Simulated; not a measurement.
Neutral hydrogen, 1 electrons, occupied as 1s1. Method: scalar-relativistic Kohn-Sham, revPBE, spin-polarised, spherical densities, finite nucleus; open shells are filled with parallel spins first; Gaussian nuclear charge, rms radius 0.8783 fm; computed with a radial shooting solver on a logarithmic mesh with Libxc functionals.

Radial electron density D(r) = 4 pi r^2 rho(r):

r (bohr)  D(r) (e/bohr)
0.07375         0.01950
0.08585         0.02578
0.09995         0.03394
0.1164          0.04447
0.1355          0.05794
0.1577          0.07500
0.1836          0.09635
0.2137           0.1227
0.2488           0.1546
0.2896           0.1926
0.3372           0.2365
0.3925           0.2858
0.457            0.3389
0.532            0.3933
0.6193           0.4450
0.721            0.4892
0.8394           0.5199
0.9771           0.5316
1.138            0.5198
1.335            0.4801
1.554            0.4187
1.809            0.3411
2.106            0.2571
2.452            0.1778
2.854            0.1119
3.323           0.06339
3.869           0.03191
4.504           0.01396
5.243          0.005141
6.104          0.001543

D(r) has 1 maximum, at r = 0.977 bohr.

Cost: the run behind this took 0.07 s (wall time) on one thread (processor not recorded).
